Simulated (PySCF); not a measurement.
Calculated NMR data

[PySCF 2.14: GFN2-xTB structure; PBE0/pcSseg-1 with gauge-including orbitals; isolated molecule; non-relativistic; averaged over atoms made equivalent by symmetry, fast rotation or ring inversion; single conformer]

δ = σ(ref) − σ, references computed at the same level: ¹H and ¹³C against TMS. Splittings of carbon signals by F and P are missing where no couplings were computed. Where no couplings were computed, multiplicities follow the n + 1 count of equivalent neighbours, and m marks all less simple cases (inequivalent or close neighbours, rings, F or P nearby). Shifts are as computed. Against solution values, carbons near 30 ppm lie about +3 ppm off and those near 130 ppm about +5 ppm. Of 1211 compounds with measured shifts, 218 miss one by over three times the rms of a fit or turn the order of signals round; such compounds aren't used in these exercises. OH and NH positions are gas-phase values without hydrogen bonding to other molecules.

**1.** SMILES c1pcc([Si](C)(C)C)nc1, C7H12NPSi. ¹H NMR (600 MHz, computed): δ 9.38 (m, 1H), 9.17 (m, 1H), 8.77 (m, 1H), 0.33 (s, 9H). ¹³C{¹H} NMR (computed): δ 177.0, 162.4, 155.1, 154.4, -0.8.

**2.** SMILES [C@H](/C=N\C)(C)NC, C5H12N2. ¹H NMR (600 MHz, computed): δ 7.70 (d, 1H), 3.66 (s, 3H), 3.62 (m, 1H), 2.56 (s, 3H), 1.03 (d, 3H), 0.15 (br s, 1H). ¹³C{¹H} NMR (computed): δ 176.9 (CH), 54.0 (CH), 42.1 (CH3), 38.6 (CH3), 20.2 (CH3).

**3.** `C=C(C)C(F)(F)F`, C4H5F3. ¹H NMR (600 MHz, computed): δ 5.98 (m, 1H), 5.63 (m, 1H), 2.11 (s, 3H). ¹³C{¹H} NMR (computed): δ 144.7, 132.9, 124.6, 19.4.

**4.** `[SiH3]c1ncc(C(C)C)pc1`, C7H12NPSi. ¹H NMR (600 MHz, computed): δ 9.32 (m, 1H), 9.25 (m, 1H), 4.66 (s, 3H), 2.84 (m, 1H), 1.55 (d, 6H). ¹³C{¹H} NMR (computed): δ 185.9, 167.1, 163.4, 153.8, 41.9, 32.4.

Timing: 4 timed runs behind this (PBE0/pcSseg-1 NMR shielding; inputs of 12 to 22 atoms) needed 11 to 62 s of wall time each, on one thread of various AMD EPYC, Arm Neoverse and Intel Xeon processors. The hosts were shared with other jobs, which can slow a run.
